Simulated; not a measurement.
The gradient vanishes at this geometry of MnH4 (point group D2d).

```xyz
5

Mn    -0.0008    -0.0001    -0.0006
H      0.0748    -0.0049     1.5344
H      1.4581    -0.0213    -0.4835
H     -0.7469     1.2382    -0.5224
H     -0.7852    -1.2120    -0.5280
```
Charge 0, spin multiplicity 2.

Q: Minimum or saddle, according to B3LYP (VWN5)/def2-TZVP, unrestricted as run?

A: Minimum. Vibrational wavenumbers (cm⁻¹): 481, 629, 630, 680, 774, 1886 (the lowest ones). At this level the state lies 37.3 kcal/mol above the end found at multiplicity 4, a different structure (C2v) in which two of the H atoms have paired into an H2 ligand. <S²> is 0.85 against 0.75 for a pure state.
